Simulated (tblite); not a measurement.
Species: CH6GeNOSi (doublet state).
Atom-mapped SMILES: `[O:1]=[CH:2][NH:3][SiH2:4][GeH2:5]` (hydrogens: H6 on C2; H7 on N3; H8, H9 on Si4; H10, H11 on Ge5)
Bond orders are those of one Lewis drawing.

Computed with GFN2-xTB (tblite), gas phase: L-BFGS steps from a force-field or distance-geometry start until the largest atomic force falls under 0.01 eV/Å.

Step 90: E = -430.8724 eV
```
atom  x, y, z in Å  |  force x, y, z in eV/Å
O1     -0.5240    0.6821   -1.3874    0.068   0.012  -0.053
C2     -1.2641    0.7066   -0.4294   -0.042  -0.011   0.014
N3     -1.0242    0.0635    0.7112   -0.005  -0.060   0.014
Si4     0.4567   -0.9041    0.8601   -0.003   0.019  -0.028
Ge5     1.9986   -0.0524   -0.7464    0.038  -0.033   0.021
H6     -2.2058    1.2809   -0.4469   -0.032   0.045  -0.035
H7     -1.7130    0.1541    1.4375   -0.027   0.007   0.113
H8      0.8545   -0.6377    2.2489   -0.027   0.004  -0.011
H9     -0.0503   -2.2810    0.7733    0.050   0.028  -0.025
H10     1.8194    1.4817   -0.8639    0.000   0.003  -0.002
H11     1.6573   -0.4910   -2.1830   -0.019  -0.014  -0.008
```

Step 91: E = -430.8733 eV
```
atom  x, y, z in Å  |  force x, y, z in eV/Å
O1     -0.5221    0.6835   -1.3866    0.047   0.008  -0.036
C2     -1.2641    0.7057   -0.4297   -0.034   0.006  -0.005
N3     -1.0272    0.0583    0.7085   -0.045  -0.049   0.112
Si4     0.4592   -0.9010    0.8633   -0.024   0.009  -0.040
Ge5     2.0011   -0.0533   -0.7474    0.019  -0.024  -0.010
H6     -2.2049    1.2824   -0.4452   -0.025   0.040  -0.047
H7     -1.7136    0.1555    1.4393    0.033  -0.008   0.037
H8      0.8473   -0.6397    2.2558   -0.023   0.011  -0.017
H9     -0.0451   -2.2785    0.7701    0.055   0.022  -0.024
H10     1.8210    1.4817   -0.8680    0.006  -0.006   0.004
H11     1.6536   -0.4917   -2.1862   -0.010  -0.011   0.026
```

Step 92: E = -430.8741 eV
```
atom  x, y, z in Å  |  force x, y, z in eV/Å
O1     -0.5265    0.6702   -1.3897    0.057   0.002  -0.052
C2     -1.2671    0.7001   -0.4323   -0.038   0.018   0.036
N3     -1.0304    0.0559    0.7085   -0.047  -0.026   0.115
Si4     0.4599   -0.8974    0.8654   -0.035   0.003  -0.046
Ge5     2.0030   -0.0595   -0.7506    0.008  -0.017  -0.012
H6     -2.2037    1.2840   -0.4480   -0.022   0.025  -0.043
H7     -1.7088    0.1667    1.4459    0.043  -0.015   0.008
H8      0.8402   -0.6399    2.2609   -0.018   0.016  -0.023
H9     -0.0380   -2.2762    0.7656    0.053   0.014  -0.023
H10     1.8275    1.4769   -0.8576    0.006  -0.001   0.006
H11     1.6491   -0.4781   -2.1943   -0.006  -0.019   0.034
```

**Question.** Estimate the geometry and energy of step 93. (The exact step hangs on the optimiser's Hessian estimate; all steps are aligned on step 92, rigid shifts and turns removed.)

**Answer.** E = -430.8751 eV, largest force 0.129 eV/Å
```
atom  x, y, z in Å  |  force x, y, z in eV/Å
O1     -0.5289    0.6651   -1.3902    0.015  -0.002   0.003
C2     -1.2704    0.6981   -0.4326   -0.019   0.030   0.019
N3     -1.0323    0.0574    0.7108   -0.069  -0.008   0.109
Si4     0.4603   -0.8926    0.8648   -0.027   0.001  -0.026
Ge5     2.0073   -0.0628   -0.7506   -0.009   0.002  -0.033
H6     -2.2070    1.2840   -0.4508    0.004   0.001  -0.036
H7     -1.7071    0.1705    1.4525    0.064  -0.013  -0.037
H8      0.8337   -0.6428    2.2638   -0.014   0.021  -0.030
H9     -0.0304   -2.2724    0.7577    0.043  -0.001  -0.026
H10     1.8337    1.4755   -0.8558    0.010  -0.015   0.007
H11     1.6463   -0.4773   -2.1958    0.002  -0.017   0.052
```

The energy changes by -0.0010 eV. The first-order estimate −F·Δx gives -0.0013 eV and the mean of the old and new forces, exact on a quadratic surface, -0.0010 eV. The step makes an angle of 72° with the force vector and moves no atom by more than 0.012 Å.

What follows is the cost of the whole relaxation. Hardware: one thread, Arm Neoverse V2 (aarch64), no GPU, shared host. Cost: 0.42 s.
